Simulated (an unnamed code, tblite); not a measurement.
Isomers of Cu₈Te₄ (singlet), found by a short tight-binding search and relaxed with PBE-D4/def2-SVP in the unnamed code.

In the def2 sets Te takes a core potential; there is no spin–orbit coupling. The xTB rows come from tblite. Correlated methods freeze 88 core orbitals; core or outer-core shells of Te are correlated, in sets that lack core-valence functions. Single mean-field runs in def2-TZVP are fitted with def2-universal-jkfit.

Other spin states weren't relaxed.

A:

```xyz
12

Cu   -1.687    0.732   -0.121
Cu    0.399   -2.050    1.285
Cu   -1.443   -1.651   -0.122
Cu    1.363   -0.424   -0.334
Cu   -0.434   -0.539   -2.064
Cu    0.503    1.768   -1.165
Cu    1.255    0.059    2.106
Cu   -0.034    1.820    1.228
Te    2.476    1.761    0.565
Te    0.634   -2.776   -1.201
Te   -1.659    1.630   -2.457
Te   -1.373   -0.330    2.280
```

B:

```csv
atom,x (Å),y (Å),z (Å)
Cu1,-1.239,-1.391,-0.849
Cu2,2.761,0.765,-0.023
Cu3,-1.573,0.960,-1.463
Cu4,-0.120,-1.453,1.503
Cu5,-1.748,0.502,0.940
Cu6,1.238,-1.051,-0.578
Cu7,0.710,0.913,1.278
Cu8,0.739,1.358,-1.227
Te9,-2.599,-1.844,1.211
Te10,0.152,-0.555,-2.863
Te11,-0.752,2.805,0.312
Te12,2.430,-1.008,1.758
```

C:

Cartesian coordinates in Å:
```
Cu -2.021 -0.939 -0.934
Cu 2.255 -0.667 0.553
Cu 0.119 -0.402 1.768
Cu -2.146 0.298 1.069
Cu -0.119 0.402 -1.767
Cu 0.255 -1.750 -0.415
Cu -0.255 1.749 0.415
Cu 1.912 1.308 -0.688
Te 2.054 -0.941 -2.066
Te 1.805 1.533 1.940
Te -1.586 -2.271 1.304
Te -2.273 1.678 -1.178
```

Task: Estimate which lies lowest at each level, and how far above it the others are (eV).

Result: 
```tsv
level	A	B	C
GFN1-xTB	0.34	0.32	0.00
GFN2-xTB	0.57	1.01	0.00
HF/def2-TZVP	0.49	0.79	0.00
PBE-D4/def2-SVP	0.19	0.11	0.00
PBE-D4/def2-TZVP	0.30	0.17	0.00
r2SCAN-D4/def2-TZVP	0.31	0.16	0.00
PBE0-D4/def2-SVP	0.30	0.33	0.00
PBE0-D4/def2-TZVP	0.39	0.38	0.00
r2SCAN0-D4/def2-TZVP	0.39	0.38	0.00
RPA@PBE/def2-TZVP	0.31	0.22	0.00
MP2/def2-TZVP	0.41	0.29	0.00
```
Point groups (tolerance 0.1 Å): A Cs, B Cs, C D2d. Lower isomers may exist. From def2-SVP to def2-TZVP the PBE0 values move by up to 0.09 eV, so results in the small set are rough.

Run times: 30 timed runs behind this (inputs of 12 atoms), on 1 to 2 threads of AMD EPYC 7R13, plus one NVIDIA H100 GPU for 24 of the runs. Of these: r2SCAN-D4/def2-TZVP single point in the unnamed code (3 runs), 7.5 to 9.5 s each on one NVIDIA H100 GPU, with 2 threads. The times give a sense of scale. The hosts and some GPUs were shared, and the unnamed code was a development build.
